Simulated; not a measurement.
Species: Ge29H35(CH3)1 nanodot, groups spread as far apart as possible (charge 0, multiplicity 1).

All values below come from PBE-D3(BJ)/def2-SVP. No frequencies were computed at this level.

Input:
```yaml
crystal:
  periodic: [false, false, false]
  atoms:
    - { symbol: Ge, position_ang: [0.208124, 0.208899, -0.075315] }
    - { symbol: Ge, position_ang: [-1.273069, -1.270511, 1.357053] }
    - { symbol: Ge, position_ang: [-1.272801, 1.666548, -1.533099] }
    - { symbol: Ge, position_ang: [1.665597, -1.272448, -1.532882] }
    - { symbol: Ge, position_ang: [1.66522, 1.665634, 1.412339] }
    - { symbol: Ge, position_ang: [-2.712429, -2.717815, -0.074078] }
    - { symbol: Ge, position_ang: [-2.663645, 0.14965, -2.915815] }
    - { symbol: Ge, position_ang: [-2.643508, 0.220749, 2.782251] }
    - { symbol: Ge, position_ang: [-2.673625, 3.043625, -0.020489] }
    - { symbol: Ge, position_ang: [0.150075, -2.658056, -2.921657] }
    - { symbol: Ge, position_ang: [0.217381, -2.639757, 2.784232] }
    - { symbol: Ge, position_ang: [0.237852, 3.055458, -2.927668] }
    - { symbol: Ge, position_ang: [0.142572, 3.056917, 2.792653] }
    - { symbol: Ge, position_ang: [3.039475, -2.674804, -0.018735] }
    - { symbol: Ge, position_ang: [3.059053, 0.236713, -2.92389] }
    - { symbol: Ge, position_ang: [3.055311, 0.143258, 2.794024] }
    - { symbol: Ge, position_ang: [3.051367, 3.052619, -0.105035] }
    - { symbol: Ge, position_ang: [-4.048518, -1.351228, -1.599709] }
    - { symbol: Ge, position_ang: [-4.0411, 1.71301, 1.476751] }
    - { symbol: Ge, position_ang: [-1.341055, -4.048101, -1.600439] }
    - { symbol: Ge, position_ang: [-1.345252, -1.339756, -4.303482] }
    - { symbol: Ge, position_ang: [-1.34483, 1.725143, 4.171596] }
    - { symbol: Ge, position_ang: [-1.350687, 4.432611, 1.464915] }
    - { symbol: Ge, position_ang: [1.711537, -4.039886, 1.483297] }
    - { symbol: Ge, position_ang: [1.722699, -1.342571, 4.173728] }
    - { symbol: Ge, position_ang: [1.735266, 1.730955, -4.303943] }
    - { symbol: Ge, position_ang: [1.731203, 4.432648, -1.600947] }
    - { symbol: Ge, position_ang: [4.429093, -1.349178, 1.463421] }
    - { symbol: Ge, position_ang: [4.434155, 1.734929, -1.600517] }
    - { symbol: H, position_ang: [-3.574495, 0.995613, -3.820776] }
    - { symbol: H, position_ang: [-3.555656, -0.630687, 3.68265] }
    - { symbol: H, position_ang: [-3.578082, 3.950005, -0.870204] }
    - { symbol: H, position_ang: [0.996681, -3.567322, -3.827641] }
    - { symbol: H, position_ang: [-0.633839, -3.551313, 3.685704] }
    - { symbol: H, position_ang: [-0.606748, 3.96312, -3.835998] }
    - { symbol: H, position_ang: [0.990942, 3.95978, 3.702494] }
    - { symbol: H, position_ang: [3.946298, -3.579839, -0.867352] }
    - { symbol: H, position_ang: [3.966797, -0.608734, -3.831281] }
    - { symbol: H, position_ang: [3.959374, 0.992031, 3.702317] }
    - { symbol: H, position_ang: [3.958434, 3.961144, 0.740532] }
    - { symbol: H, position_ang: [-4.757791, -2.28844, -2.571283] }
    - { symbol: H, position_ang: [-5.234624, -0.66771, -0.93828] }
    - { symbol: H, position_ang: [-5.207006, 1.029658, 0.78318] }
    - { symbol: H, position_ang: [-4.761221, 2.663855, 2.422162] }
    - { symbol: H, position_ang: [-2.279766, -4.763372, -2.566142] }
    - { symbol: H, position_ang: [-0.65041, -5.229771, -0.938709] }
    - { symbol: H, position_ang: [-2.292986, -2.290071, -5.020257] }
    - { symbol: H, position_ang: [-0.657185, -0.650224, -5.468481] }
    - { symbol: H, position_ang: [-2.30946, 2.667048, 4.878978] }
    - { symbol: H, position_ang: [-0.662022, 1.044338, 5.344419] }
    - { symbol: H, position_ang: [-2.296733, 5.146723, 2.420924] }
    - { symbol: H, position_ang: [-0.661526, 5.60049, 0.782415] }
    - { symbol: H, position_ang: [1.032338, -5.211738, 0.79579] }
    - { symbol: H, position_ang: [2.665675, -4.751908, 2.43169] }
    - { symbol: H, position_ang: [1.04374, -0.658944, 5.347163] }
    - { symbol: H, position_ang: [2.664506, -2.307991, 4.880178] }
    - { symbol: H, position_ang: [1.054996, 1.049637, -5.477739] }
    - { symbol: H, position_ang: [2.688308, 2.685339, -5.010741] }
    - { symbol: H, position_ang: [1.04794, 5.604134, -0.917366] }
    - { symbol: H, position_ang: [2.686369, 5.144364, -2.548865] }
    - { symbol: H, position_ang: [5.148111, -2.293142, 2.417684] }
    - { symbol: H, position_ang: [5.593369, -0.657324, 0.777495] }
    - { symbol: H, position_ang: [5.609687, 1.05637, -0.919307] }
    - { symbol: H, position_ang: [5.139819, 2.691191, -2.551949] }
    - { symbol: C, position_ang: [-3.845746, -3.855603, 1.104551] }
    - { symbol: H, position_ang: [-4.451096, -4.532072, 0.507757] }
    - { symbol: H, position_ang: [-4.505195, -3.233108, 1.703658] }
    - { symbol: H, position_ang: [-3.219556, -4.44308, 1.770969] }
basis:
  gaussian: { orbitals: def2-svp }
hamiltonian:
  xc: pbe
  dispersion: d3bj
relax:
  max_steps: 150
  f_tol: 0.02
scf:
  lower_state_search: "off"
```

Output:

```
Functional definition: PBE
these checks for a lower state are left out or cut short: stability, starts, cluster_reference, orbital_swaps, neighbouring_geometries, increment
12541 factors; their error is unknown
mean field evaluation 1: about -1640228.5976 eV, gradient 1.2e2 eV
mean field evaluation 2: about -1640194.2664 eV, gradient 1.6e2 eV
mean field evaluation 4: about -1640246.5963 eV, gradient 1.8e1 eV
mean field evaluation 8: about -1640247.4951 eV, gradient 2.8e0 eV
mean field evaluation 16: about -1640246.5825 eV, gradient 5.7e-2 eV
mean field -1640246.58248691 eV, -60277.9501073287 hartree, gradient 5.2e-6 eV, S^2 0.000000; 0 other end points of the search recorded, 0 dependent functions left out
reference -1640246.58260187 eV, -60277.9501115531 hartree; 486, 486 occupied and 646, 646 virtual orbitals, 12541 factors
relax step   1: F+E_penalty+E_count = -1640251.53714898 eV  Δ(F+E_penalty+E_count) = +0.000e0 eV  max|allowed force component| = 4.938e-1 eV/Å  Δτ_max = 0.0000 Å  (26 SCF iters, accepted)
these checks for a lower state are left out or cut short: stability, starts, cluster_reference, orbital_swaps, neighbouring_geometries, increment
12541 factors; their error is unknown
mean field evaluation 32: about -1640248.1119 eV, gradient 7.4e-1 eV
mean field -1640247.11299743 eV, -60277.9696032306 hartree, gradient 5.1e-6 eV, S^2 0.000000; 0 other end points of the search recorded, 0 dependent functions left out
reference -1640247.11310953 eV, -60277.9696073503 hartree; 486, 486 occupied and 646, 646 virtual orbitals, 12541 factors
relax step   2: F+E_penalty+E_count = -1640252.16865045 eV  Δ(F+E_penalty+E_count) = -6.315e-1 eV  max|allowed force component| = 2.419e-1 eV/Å  Δτ_max = 0.1935 Å  (21 SCF iters, accepted)
these checks for a lower state are left out or cut short: stability, starts, cluster_reference, orbital_swaps, neighbouring_geometries, increment
12541 factors; their error is unknown
mean field -1640247.30333685 eV, -60277.9765980754 hartree, gradient 2.1e-6 eV, S^2 0.000000; 0 other end points of the search recorded, 0 dependent functions left out
reference -1640247.30344989 eV, -60277.9766022295 hartree; 486, 486 occupied and 646, 646 virtual orbitals, 12541 factors
relax step   3: F+E_penalty+E_count = -1640252.30895460 eV  Δ(F+E_penalty+E_count) = -1.403e-1 eV  max|allowed force component| = 5.302e-2 eV/Å  Δτ_max = 0.0795 Å  (21 SCF iters, accepted)
these checks for a lower state are left out or cut short: stability, starts, cluster_reference, orbital_swaps, neighbouring_geometries, increment
12541 factors; their error is unknown
mean field -1640247.30400284 eV, -60277.9766225500 hartree, gradient 9.5e-7 eV, S^2 0.000000; 0 other end points of the search recorded, 0 dependent functions left out
reference -1640247.30411576 eV, -60277.9766266995 hartree; 486, 486 occupied and 646, 646 virtual orbitals, 12541 factors
relax step   4: F+E_penalty+E_count = -1640252.31951753 eV  Δ(F+E_penalty+E_count) = -1.056e-2 eV  max|allowed force component| = 2.726e-2 eV/Å  Δτ_max = 0.0420 Å  (22 SCF iters, accepted)
these checks for a lower state are left out or cut short: stability, starts, cluster_reference, orbital_swaps, neighbouring_geometries, increment
12541 factors; their error is unknown
mean field -1640247.30358508 eV, -60277.9766071977 hartree, gradient 8.4e-7 eV, S^2 0.000000; 0 other end points of the search recorded, 0 dependent functions left out
reference -1640247.30369803 eV, -60277.9766113482 hartree; 486, 486 occupied and 646, 646 virtual orbitals, 12541 factors
relax step   5: F+E_penalty+E_count = -1640252.32035105 eV  Δ(F+E_penalty+E_count) = -8.335e-4 eV  max|allowed force component| = 3.047e-3 eV/Å  Δτ_max = 0.0117 Å  (22 SCF iters, accepted)
Total energy: -1640252.32046399 eV, -60278.1609740967 hartree
Atom 0 at     0.192697     0.193337    -0.070847 Å, force    -0.000125     0.000107    -0.000000 eV/Å
Atom 1 at    -1.233980    -1.233512     1.333203 Å, force    -0.000053    -0.000117    -0.002260 eV/Å
Atom 2 at    -1.230729     1.612025    -1.491006 Å, force     0.001321    -0.002644     0.001645 eV/Å
Atom 3 at     1.612464    -1.230006    -1.490183 Å, force    -0.002425     0.001476     0.001566 eV/Å
Atom 4 at     1.609259     1.610924     1.357088 Å, force    -0.001447    -0.001258    -0.002690 eV/Å
Atom 5 at    -2.666704    -2.670968    -0.060611 Å, force    -0.000443    -0.000437    -0.001070 eV/Å
Atom 6 at    -2.648164     0.178093    -2.902424 Å, force    -0.001417    -0.002268    -0.000725 eV/Å
Atom 7 at    -2.647052     0.191200     2.758187 Å, force    -0.001758     0.002559     0.000009 eV/Å
Atom 8 at    -2.648160     3.025581    -0.058994 Å, force     0.000141     0.001308     0.001211 eV/Å
Atom 9 at     0.179807    -2.645378    -2.904846 Å, force    -0.002084    -0.001584    -0.000142 eV/Å
Atom 10 at     0.190120    -2.643710     2.761659 Å, force     0.002758    -0.001436     0.000705 eV/Å
Atom 11 at     0.201596     3.029083    -2.903999 Å, force     0.002365     0.000199     0.000024 eV/Å
Atom 12 at     0.173609     3.022149     2.773215 Å, force    -0.001492     0.000052     0.000432 eV/Å
Atom 13 at     3.023383    -2.648542    -0.056659 Å, force     0.001504     0.000270     0.001276 eV/Å
Atom 14 at     3.031899     0.202010    -2.901185 Å, force     0.000036     0.002386    -0.000251 eV/Å
Atom 15 at     3.021227     0.176046     2.773217 Å, force     0.000201    -0.001446     0.000230 eV/Å
Atom 16 at     3.026336     3.028967    -0.070527 Å, force     0.000936     0.001050    -0.001820 eV/Å
Atom 17 at    -4.056779    -1.341206    -1.586742 Å, force     0.000481     0.001932     0.001999 eV/Å
Atom 18 at    -4.065608     1.706446     1.448782 Å, force     0.000769    -0.001212    -0.002876 eV/Å
Atom 19 at    -1.333586    -4.057759    -1.586880 Å, force     0.001639     0.000575     0.001758 eV/Å
Atom 20 at    -1.328576    -1.326981    -4.321436 Å, force     0.002109     0.001817     0.000333 eV/Å
Atom 21 at    -1.341810     1.703100     4.183233 Å, force     0.002495    -0.001609     0.000665 eV/Å
Atom 22 at    -1.335875     4.440346     1.457128 Å, force     0.000882    -0.000866    -0.001171 eV/Å
Atom 23 at     1.706557    -4.063799     1.455352 Å, force    -0.001125     0.000699    -0.003047 eV/Å
Atom 24 at     1.702246    -1.337322     4.185455 Å, force    -0.001287     0.002395     0.000249 eV/Å
Atom 25 at     1.718408     1.715911    -4.317506 Å, force    -0.001327    -0.001206    -0.000012 eV/Å
Atom 26 at     1.711888     4.444116    -1.584767 Å, force    -0.002210    -0.000718     0.001169 eV/Å
Atom 27 at     4.438834    -1.333623     1.456497 Å, force    -0.000773     0.001174    -0.001082 eV/Å
Atom 28 at     4.444276     1.716072    -1.583461 Å, force    -0.000929    -0.002149     0.001406 eV/Å
Atom 29 at    -3.545957     1.091284    -3.797445 Å, force    -0.000364     0.000547    -0.000488 eV/Å
Atom 30 at    -3.546898    -0.724167     3.650827 Å, force    -0.000663    -0.000725     0.000759 eV/Å
Atom 31 at    -3.544267     3.923153    -0.971197 Å, force    -0.000484     0.000679    -0.000424 eV/Å
Atom 32 at     1.093874    -3.540710    -3.801425 Å, force     0.000571    -0.000504    -0.000323 eV/Å
Atom 33 at    -0.725716    -3.542411     3.655044 Å, force    -0.000417    -0.000700     0.000426 eV/Å
Atom 34 at    -0.708172     3.927089    -3.802099 Å, force    -0.000394     0.000453    -0.000501 eV/Å
Atom 35 at     1.083344     3.917194     3.674410 Å, force     0.000255     0.000273     0.000650 eV/Å
Atom 36 at     3.920619    -3.546043    -0.967841 Å, force     0.000797    -0.000397    -0.000423 eV/Å
Atom 37 at     3.931249    -0.708136    -3.797543 Å, force     0.000468    -0.000314    -0.000568 eV/Å
Atom 38 at     3.916988     1.086433     3.673039 Å, force     0.000361     0.000305     0.000617 eV/Å
Atom 39 at     3.921979     3.926415     0.842234 Å, force     0.000402     0.000476     0.000587 eV/Å
Atom 40 at    -4.729739    -2.329189    -2.591024 Å, force    -0.000426    -0.000700    -0.000926 eV/Å
Atom 41 at    -5.195534    -0.587182    -0.844302 Å, force     0.000801    -0.000286    -0.000706 eV/Å
Atom 42 at    -5.192115     0.952848     0.690027 Å, force     0.000548     0.000608     0.000785 eV/Å
Atom 43 at    -4.742199     2.698576     2.444502 Å, force     0.000304     0.000599     0.001470 eV/Å
Atom 44 at    -2.320999    -4.735762    -2.588313 Å, force    -0.000638    -0.000371    -0.001128 eV/Å
Atom 45 at    -0.574398    -5.192718    -0.843908 Å, force    -0.000526     0.000694    -0.000499 eV/Å
Atom 46 at    -2.320395    -2.320427    -5.001549 Å, force    -0.001017    -0.001009    -0.000256 eV/Å
Atom 47 at    -0.570899    -0.567669    -5.444607 Å, force    -0.000747    -0.000819     0.000625 eV/Å
Atom 48 at    -2.339883     2.696291     4.854687 Å, force    -0.001036     0.000936     0.000314 eV/Å
Atom 49 at    -0.589309     0.948629     5.313232 Å, force    -0.001227     0.000628    -0.001133 eV/Å
Atom 50 at    -2.331519     5.113351     2.451659 Å, force    -0.001227    -0.000053     0.000620 eV/Å
Atom 51 at    -0.579119     5.568889     0.704887 Å, force    -0.000478    -0.000650     0.000789 eV/Å
Atom 52 at     0.954740    -5.194600     0.701243 Å, force     0.000730     0.000694     0.000574 eV/Å
Atom 53 at     2.701055    -4.734611     2.452635 Å, force     0.000544     0.000047     0.001330 eV/Å
Atom 54 at     0.948537    -0.583217     5.314883 Å, force     0.000565    -0.001186    -0.001155 eV/Å
Atom 55 at     2.695504    -2.335044     4.857353 Å, force     0.000870    -0.000993     0.000460 eV/Å
Atom 56 at     0.967638     0.963501    -5.449863 Å, force     0.000754     0.000801     0.000637 eV/Å
Atom 57 at     2.714697     2.713301    -4.985315 Å, force     0.001178     0.001134    -0.000413 eV/Å
Atom 58 at     0.956756     5.572956    -0.831284 Å, force     0.000385    -0.000659    -0.000539 eV/Å
Atom 59 at     2.708785     5.116963    -2.578161 Å, force     0.001016     0.000310    -0.000806 eV/Å
Atom 60 at     5.115316    -2.327358     2.450525 Å, force    -0.000242    -0.001331     0.000800 eV/Å
Atom 61 at     5.564769    -0.575764     0.701470 Å, force    -0.000579    -0.000587     0.000922 eV/Å
Atom 62 at     5.575324     0.964266    -0.829984 Å, force    -0.000726     0.000336    -0.000467 eV/Å
Atom 63 at     5.114167     2.713714    -2.578125 Å, force     0.000599     0.000886    -0.000703 eV/Å
Atom 64 at    -3.786982    -3.795451     1.134120 Å, force     0.000445     0.000537     0.000879 eV/Å
Atom 65 at    -4.434653    -4.461691     0.532034 Å, force    -0.001061    -0.000037    -0.001232 eV/Å
Atom 66 at    -4.421369    -3.146627     1.768919 Å, force     0.001309     0.000799     0.001371 eV/Å
Atom 67 at    -3.135094    -4.410971     1.784211 Å, force     0.000608     0.000532     0.000541 eV/Å
Dipole moment:    -0.138999    -0.139276     0.077604 e Å
Checks for a lower state left out: stability, starts, cluster_reference, orbital_swaps, neighbouring_geometries, increment
```

Cost: very roughly 40 core-minutes.
